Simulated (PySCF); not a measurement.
PySCF input (M06-2X/def2-TZVPD):

```python
from pyscf import gto, scf, dft

mol = gto.M(
    atom='''
    Sb    0.00000000    0.00000000    0.00000000
    ''',
    basis='def2-tzvpd',
    ecp='def2-tzvp',
    charge=-1,
    spin=2,
    symmetry='D2h',
    verbose=4,
)

mf = dft.UKS(mol, xc='m062x').density_fit(auxbasis='def2-universal-jkfit')
mf.grids.level = 4
mf.conv_tol = 1e-9
mf.max_cycle = 100
mf.max_memory = 1500
mf.kernel()
if not mf.converged:
    mf = mf.newton()
    mf.kernel(mf.make_rdm1())
mf.analyze()
```

Output:

```
PySCF version 2.14.0

[INPUT] verbose = 4
[INPUT] num. atoms = 1
[INPUT] num. electrons = 24
[INPUT] charge = -1
[INPUT] spin (= nelec alpha-beta = 2S) = 2
[INPUT] symmetry D2h subgroup None
[INPUT] Mole.unit = angstrom
[INPUT] Symbol           X                Y                Z      unit          X                Y                Z       unit  Magmom
[INPUT]  1 Sb     0.000000000000   0.000000000000   0.000000000000 AA    0.000000000000   0.000000000000   0.000000000000 Bohr   0.0

nuclear repulsion = 0
point group symmetry = SO3, use subgroup D2h
symmetry origin: [0. 0. 0.]
symmetry axis x: [1. 0. 0.]
symmetry axis y: [0. 1. 0.]
symmetry axis z: [0. 0. 1.]
num. orbitals of irrep Ag = 15
num. orbitals of irrep B1g = 4
num. orbitals of irrep B2g = 4
num. orbitals of irrep B3g = 4
num. orbitals of irrep Au = 2
num. orbitals of irrep B1u = 9
num. orbitals of irrep B2u = 9
num. orbitals of irrep B3u = 9
number of shells = 18
number of NR pGTOs = 97
number of NR cGTOs = 56
basis = def2-tzvpd
ecp = def2-tzvp

******** <class 'pyscf.df.df_jk.DFSymAdaptedUKS'> ********
method = DFSymAdaptedUKS
initial guess = minao
damping factor = 0
level_shift factor = 0
DIIS = <class 'pyscf.scf.diis.CDIIS'>
diis_start_cycle = 1
diis_space = 8
diis_damp = 0
SCF conv_tol = 1e-09
SCF conv_tol_grad = None
SCF max_cycles = 100
direct_scf = False
number electrons alpha = 13  beta = 11
XC library pyscf.dft.libxc version 7.1.2
    S. Lehtola, C. Steigemann, M. J. T. Oliveira, and M. A. L. Marques,  SoftwareX 7, 1–5 (2018)
XC functionals = m062x
    Y. Zhao and D. G. Truhlar,  Theor. Chem. Acc. 120, 215 (2008)
    Y. Zhao and D. G. Truhlar,  Theor. Chem. Acc. 120, 215 (2008)
radial grids:
    Treutler-Ahlrichs [JCP 102, 346 (1995); DOI:10.1063/1.469408] (M4) radial grids

becke partition: Becke, JCP 88, 2547 (1988); DOI:10.1063/1.454033
pruning grids: <function nwchem_prune>
grids dens level: 4
symmetrized grids: D2h
atomic radii adjust function: <function treutler_atomic_radii_adjust>
small_rho_cutoff = 0
[...]
beta  HOMO (B1u) = 0.0145683282458786  LUMO (B3u) = 0.109107833060888
  HOMO = 0.0145683282459  LUMO = 0.109107833061  gap/eV = 2.57255
Extra cycle  E= -240.174782382086  delta_E= -1.9e-12  |g|= 6.25e-07  |ddm|= 4.25e-06
converged SCF energy = -240.174782382086  <S^2> = 2.0127197  2S+1 = 3.0084679
**** SCF Summaries ****
Total Energy =                        -240.174782382086477
Nuclear Repulsion Energy =               0.000000000000000
One-electron Energy =                 -425.421115294244714
Two-electron Energy =                  185.246332912158238
Two-electron Coulomb Energy =          204.717604142952894
DFT Exchange-Correlation Energy =      -19.471271230794667
HOMO-LUMO gap [eV] =                     2.572550959660872
Wave-function symmetry = B1g
alpha occupancy for each irrep:     Ag  B1g  B2g  B3g   Au  B1u  B2u  B3u
                                     4    1    1    1    0    2    2    2
beta  occupancy for each irrep:     Ag  B1g  B2g  B3g   Au  B1u  B2u  B3u
                                     4    1    1    1    0    2    1    1
**** MO energy ****
alpha MO #1 (Ag #1), energy= -5.70016727928532 occ= 1
alpha MO #2 (B2u #1), energy= -3.90172139310857 occ= 1
alpha MO #3 (B3u #1), energy= -3.90172139310857 occ= 1
alpha MO #4 (B1u #1), energy= -3.88986350354419 occ= 1
alpha MO #5 (Ag #2), energy= -1.18824677645514 occ= 1
alpha MO #6 (B1g #1), energy= -1.18824677646346 occ= 1
alpha MO #7 (B2g #1), energy= -1.177130188422 occ= 1
alpha MO #8 (B3g #1), energy= -1.177130188422 occ= 1
alpha MO #9 (Ag #3), energy= -1.17350729256792 occ= 1
alpha MO #10 (Ag #4), energy= -0.362939705051879 occ= 1
alpha MO #11 (B2u #2), energy= -0.0435746376005266 occ= 1
alpha MO #12 (B3u #2), energy= -0.0435746376005284 occ= 1
alpha MO #13 (B1u #2), energy= -0.0151096684773102 occ= 1
alpha MO #14 (Ag #5), energy= 0.198372471680901 occ= 0
alpha MO #15 (B1g #2), energy= 0.263628428775317 occ= 0
alpha MO #16 (Ag #6), energy= 0.26362845639909 occ= 0
alpha MO #17 (B2g #2), energy= 0.263816899439166 occ= 0
alpha MO #18 (B3g #2), energy= 0.263816899439166 occ= 0
alpha MO #19 (Ag #7), energy= 0.26454484792845 occ= 0
alpha MO #20 (B2u #3), energy= 0.331306823573202 occ= 0
alpha MO #21 (B3u #3), energy= 0.331306823573196 occ= 0
alpha MO #22 (B1u #3), energy= 0.333773731099386 occ= 0
alpha MO #23 (B1g #3), energy= 0.535709568436955 occ= 0
alpha MO #24 (Ag #8), energy= 0.535709588425691 occ= 0
alpha MO #25 (B2g #3), energy= 0.543908946080151 occ= 0
alpha MO #26 (B3g #3), energy= 0.54390894608015 occ= 0
alpha MO #27 (Ag #9), energy= 0.544843960101368 occ= 0
alpha MO #28 (Ag #10), energy= 0.624738969690089 occ= 0
alpha MO #29 (B2u #4), energy= 1.01501963614767 occ= 0
alpha MO #30 (B3u #4), energy= 1.01501963614767 occ= 0
alpha MO #31 (Au #1), energy= 1.03550555351683 occ= 0
alpha MO #32 (B1u #4), energy= 1.03550555351715 occ= 0
alpha MO #33 (B2u #5), energy= 1.04497396130833 occ= 0
alpha MO #34 (B3u #5), energy= 1.04497396130834 occ= 0
alpha MO #35 (B1u #5), energy= 1.04996250065621 occ= 0
alpha MO #36 (B2u #6), energy= 1.05809720239457 occ= 0
alpha MO #37 (B3u #6), energy= 1.05809720239459 occ= 0
alpha MO #38 (B1u #6), energy= 1.08409685636814 occ= 0
alpha MO #39 (B1g #4), energy= 1.56968304976874 occ= 0
alpha MO #40 (Ag #11), energy= 1.56968305359715 occ= 0
alpha MO #41 (B2g #4), energy= 1.59417505508207 occ= 0
alpha MO #42 (B3g #4), energy= 1.59417505508207 occ= 0
alpha MO #43 (Ag #12), energy= 1.60380599192879 occ= 0
alpha MO #44 (B2u #7), energy= 2.63310408573193 occ= 0
alpha MO #45 (B3u #7), energy= 2.63310408573194 occ= 0
alpha MO #46 (Au #2), energy= 2.64865868535855 occ= 0
alpha MO #47 (B1u #7), energy= 2.64865868535987 occ= 0
alpha MO #48 (B2u #8), energy= 2.65787808711978 occ= 0
alpha MO #49 (B3u #8), energy= 2.65787808711978 occ= 0
alpha MO #50 (B1u #8), energy= 2.66109060179278 occ= 0
alpha MO #51 (Ag #13), energy= 3.66986415829933 occ= 0
alpha MO #52 (B2u #9), energy= 39.3317004123814 occ= 0
alpha MO #53 (B3u #9), energy= 39.3317004123814 occ= 0
alpha MO #54 (B1u #9), energy= 39.3369866273155 occ= 0
alpha MO #55 (Ag #14), energy= 40.1606784490818 occ= 0
alpha MO #56 (Ag #15), energy= 112.605552336029 occ= 0
beta  MO #1 (Ag #1), energy= -5.69785134450291 occ= 1
beta  MO #2 (B2u #1), energy= -3.89747755418099 occ= 1
beta  MO #3 (B3u #1), energy= -3.89747755418098 occ= 1
beta  MO #4 (B1u #1), energy= -3.89007019755692 occ= 1
beta  MO #5 (Ag #2), energy= -1.17949507081712 occ= 1
beta  MO #6 (B1g #1), energy= -1.17949507080323 occ= 1
beta  MO #7 (B2g #1), energy= -1.17177055421949 occ= 1
beta  MO #8 (B3g #1), energy= -1.17177055421948 occ= 1
beta  MO #9 (Ag #3), energy= -1.17065911770123 occ= 1
beta  MO #10 (Ag #4), energy= -0.254984670425997 occ= 1
beta  MO #11 (B1u #2), energy= 0.0145683282458786 occ= 1
beta  MO #12 (B2u #2), energy= 0.109107833060889 occ= 0
beta  MO #13 (B3u #2), energy= 0.109107833060888 occ= 0
beta  MO #14 (Ag #5), energy= 0.130241719333157 occ= 0
beta  MO #15 (Ag #6), energy= 0.181614040298413 occ= 0
beta  MO #16 (B1g #2), energy= 0.181614813042701 occ= 0
beta  MO #17 (Ag #7), energy= 0.238131299772063 occ= 0
beta  MO #18 (B2g #2), energy= 0.248210552634096 occ= 0
beta  MO #19 (B3g #2), energy= 0.248210552634095 occ= 0
beta  MO #20 (B2u #3), energy= 0.307200633402795 occ= 0
beta  MO #21 (B3u #3), energy= 0.30720063340279 occ= 0
beta  MO #22 (B1u #3), energy= 0.330271575510146 occ= 0
beta  MO #23 (B1g #3), energy= 0.540660814927156 occ= 0
beta  MO #24 (Ag #8), energy= 0.540661267267299 occ= 0
beta  MO #25 (Ag #9), energy= 0.549546590729711 occ= 0
beta  MO #26 (B2g #3), energy= 0.553482578527605 occ= 0
beta  MO #27 (B3g #3), energy= 0.553482578527603 occ= 0
beta  MO #28 (Ag #10), energy= 0.63599135031645 occ= 0
beta  MO #29 (B2u #4), energy= 1.05938320738128 occ= 0
beta  MO #30 (B3u #4), energy= 1.05938320738128 occ= 0
beta  MO #31 (B2u #5), energy= 1.06194404067479 occ= 0
beta  MO #32 (B3u #5), energy= 1.06194404067479 occ= 0
beta  MO #33 (B1u #4), energy= 1.07271091477305 occ= 0
beta  MO #34 (Au #1), energy= 1.07271091738934 occ= 0
beta  MO #35 (B2u #6), energy= 1.07273829884845 occ= 0
beta  MO #36 (B3u #6), energy= 1.07273829884844 occ= 0
beta  MO #37 (B1u #5), energy= 1.07589975900566 occ= 0
beta  MO #38 (B1u #6), energy= 1.10603106998202 occ= 0
beta  MO #39 (Ag #11), energy= 1.60482652969699 occ= 0
beta  MO #40 (B1g #4), energy= 1.60658169516468 occ= 0
beta  MO #41 (Ag #12), energy= 1.60658186227034 occ= 0
beta  MO #42 (B2g #4), energy= 1.63504564086912 occ= 0
beta  MO #43 (B3g #4), energy= 1.63504564086912 occ= 0
beta  MO #44 (B2u #7), energy= 2.62363731870966 occ= 0
beta  MO #45 (B3u #7), energy= 2.62363731870966 occ= 0
beta  MO #46 (B1u #7), energy= 2.63628585069228 occ= 0
[...]
```
